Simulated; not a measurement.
Consider the redistribution: `O[B](Cl)[GaH2]` + `N=CBO` → `N=CB(O)Cl` + `O[BH][GaH2]`.

Calculated with an electronic-structure code (gas phase, PBE0-D4/def2-TZVP geometries, no zero-point term in ΔE). CCSD(T)/CBS adds triple-zeta CCSD(T) − MP2 to the extrapolated MP2 energy (def2 sets, frozen cores). Functionals use def2-TZVPP. For Ga outer-core shells are correlated without core-valence functions, which leaves a few kJ/mol of doubt a bond. Scalar relativity is left out up to krypton. Each species was taken in one conformer, which may not be the lowest.

Question: Is it downhill or uphill in electronic energy at CCSD(T)/CBS, and by how much? (Estimate.)

Answer: the program gave: Uphill: ΔE = +23.5 kJ/mol.

Question: What do these levels give: LDA (SPW92), PBE-D4, revPBE-D4, PBE-QIDH, revPBE, r2SCAN0, CAM-B3LYP, LC-ωPBE, MP2/def2-SVP, CCSD(T)/def2-TZVPP, HF/def2-QZVPP, SCS-MP2/def2-QZVPP? (Best estimate.)

Answer: the program gave: LDA (SPW92) 26.0, PBE-D4 22.4, revPBE-D4 21.2, PBE-QIDH 22.8, revPBE 20.9, r2SCAN0 21.8, CAM-B3LYP 22.6, LC-ωPBE 22.5, MP2/def2-SVP 24.7, CCSD(T)/def2-TZVPP 22.3, HF/def2-QZVPP 19.2, SCS-MP2/def2-QZVPP 23.0 kJ/mol.

Largest T1 diagnostic among the species: 0.014.

In def2-TZVPP, CCSD(T) changes the Hartree–Fock value by +3.1 kJ/mol (the triples alone add +0.9 kJ/mol) and MP2 changes it by +4.4 kJ/mol. Leaving LDA and LC-ωPBE aside and taking each functional with its dispersion term where it has one, the values, not all of them listed here, spread over 5.8 kJ/mol, from B97M-V to PBE-QIDH. LDA lies +3.7 kJ/mol from PBE without D4.

Wall-clock times of runs on species here (7 to 8 atoms): revPBE-D4/def2-TZVPP single point (4 runs), 1.1 to 4.1 s each; PBE0-D4/def2-TZVPP single point (4 runs), 1.6 to 7.5 s each; MP2/def2-QZVPP single point (4 runs), 8.5 to 54 s each; PBE0-D4/def2-TZVP vibrational analysis (4 runs), 44 s to 2.5 min each. They ran on 2 to 4 threads of Arm Neoverse V1 or Intel Xeon at 2.5 GHz (where recorded). Some hosts were shared, so the times are rough. The program was a development build.
